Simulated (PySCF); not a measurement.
# 17O chemical shifts

Non-relativistic, rapidly exchanging positions averaged, a single conformation, in vacuum. Shieldings: GIAO PBE0/pcSseg-1; GFN2-xTB structure; PySCF.

Shieldings were converted by a linear fit to measured shifts: 17O (scatter 10.7 ppm rms, 12.2 ppm with the 3 outliers that the fit left out vs liquid water, solution or neat liquid). Occasional misses reach two or three times the rms, and more in compound classes unlike the fitted ones.

(1) Give the 17O shifts of `F[C@@H]1OC[C@@]12CO[C@@H]2F`, `C=COC(=O)C=C`, `FC(F)OC1=COCC1`.

(2) Match the shifts 597.5, 473.9, 55.9 ppm to `CC(=O)c1ccpcc1C`, `O=[PH]1Cc2ccccc2C1`, `C=CC(=O)Cl`.

Results:

(1) 
```json
{"compound": "[F:1][C@@H:2]1[O:3][CH2:4][C@@:5]12[CH2:6][O:7][C@@H:8]2[F:9]", "environment": "O7: ether oxygen", "δ (ppm)": "41.9"}
{"compound": "[F:1][C@@H:2]1[O:3][CH2:4][C@@:5]12[CH2:6][O:7][C@@H:8]2[F:9]", "environment": "O3: ether oxygen", "δ (ppm)": "38.4"}
{"compound": "[CH2:1]=[CH:2][O:3][C:4](=[O:5])[CH:6]=[CH2:7]", "environment": "O5: ester carbonyl oxygen", "δ (ppm)": "325.6"}
{"compound": "[CH2:1]=[CH:2][O:3][C:4](=[O:5])[CH:6]=[CH2:7]", "environment": "O3: ester alkoxy oxygen", "δ (ppm)": "201.3"}
{"compound": "[F:1][CH:2]([F:3])[O:4][C:5]1=[CH:6][O:7][CH2:8][CH2:9]1", "environment": "O4: ether oxygen", "δ (ppm)": "93.0"}
{"compound": "[F:1][CH:2]([F:3])[O:4][C:5]1=[CH:6][O:7][CH2:8][CH2:9]1", "environment": "O7: ether oxygen", "δ (ppm)": "40.0"}
```

(2) 597.5: CC(=O)c1ccpcc1C (ketone oxygen); 473.9: C=CC(=O)Cl (carbonyl oxygen); 55.9: O=[PH]1Cc2ccccc2C1 (P=O oxygen).

Timing: 6 timed runs behind this (PBE0/pcSseg-1 NMR shielding; inputs of 8 to 19 atoms) needed 9.8 to 60 s of wall time each (median 27 s), on one thread of Arm Neoverse V1 or Intel Xeon Platinum 8488C (where recorded). Some hosts were shared with other jobs, which can slow a run.
